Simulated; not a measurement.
Pa4+, 87 electrons, occupied as [Rn] 5f1. Method: scalar-relativistic Kohn-Sham, BLYP, spin-polarised, spherical densities, point nucleus; open shells are filled with parallel spins first (spin-orbit coupling, left out, can overturn this in heavy ions); computed with a radial shooting solver on a logarithmic mesh with Libxc functionals.

Normalised radial functions P(r) = r R(r), r in bohr:

```
   r/bohr * 5f down (the largest magnitude, 0.882, reaches the edge; | marks zero)
 0.002069                             *
 0.003187                             *
 0.004949                             *
 0.007684                             *
  0.01193                             *
  0.01853                             *
  0.02876                             *
  0.04466                             |*
  0.06879                             | *
   0.1068                             |    *
   0.1659                             |          *
   0.2575                             |            *
   0.3999                             |   *
   0.6209               *             |
    0.964  *                          |
    1.485     *                       |
    2.306                 *           |
     3.58                          *  |
    5.559                             *
```

5f down (empty): eigenvalue -37.434 eV, 1 radial node at r = 0.448 bohr, <r> = 1.39 bohr, 90 % of the charge inside 2.19 bohr.

Cost: the calculation behind this took 0.38 s of wall time on one thread (processor not recorded).
